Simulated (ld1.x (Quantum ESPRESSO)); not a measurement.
Building the TM potential for curium (Cm) (PBE, scalar-relativistic).

ld1.x (Quantum ESPRESSO) 7.5 input, shortened:

```
&input
   title='Cm', zed=96., rel=1, dft='PBE', iswitch=3,
   config='[Rn] 5f7 6d2 7s1 7p0'
 /
 &inputp
   pseudotype=2, tm=.true., lloc=0,
   nlcc=.false.
 /
4
6P  2  1   6.00   0.00  2.20  2.20  0.0
6D  3  2   2.00   0.00  3.00  3.00  0.0
5F  4  3   7.00   0.00  1.60  1.60  0.0
7S  1  0   1.00   0.00  2.55  2.55  0.0
 &test
   configts(1)='5f7 6p6 6d2 7s1 7p0'
 /
```

Problem. Does the generator finish with these settings?

Solution. Yes, a potential is produced.

Problem. Estimate the cutoffs (Ry, on a coarse ladder) from which the occupation-weighted sum of valence levels, in a spherical-Bessel basis at the reference potential, stays within 10 and 1 mRy of its value at 400 Ry.

Solution. 120 Ry and 140 Ry.

Problem. Does the potential have ghost states?

Solution. No extra level below or beside the all-electron valence levels (p, d, f, s tested).

Problem. Which valence shell sets the plane-wave cutoff?

Solution. 5f: its level needs 120 Ry to come within 1 mRy, against 30 Ry for 6p.

Problem. Tests: 5f7 6p6 6d1 7s2 7p0; 5f7 6p6 6d1 7s1 7p0; 5f7 6p6 6d1 7s0 7p0; 5f6 6p6 6d2 7s2 7p0; 5f6 6p6 6d0 7s0 7p0; 5f6 6p6 6d1 7s2 7p0; 5f7 6p6 6d0 7s0 7p0. Which has the largest error in its energy relative to the reference configuration, and how large is it?

Solution. 5f6 6p6 6d0 7s0 7p0, with -552 meV (all-electron minus pseudo) on +74.48 eV.

The calculation behind this needed 2.3 s (wall time) on one thread (processor not recorded).
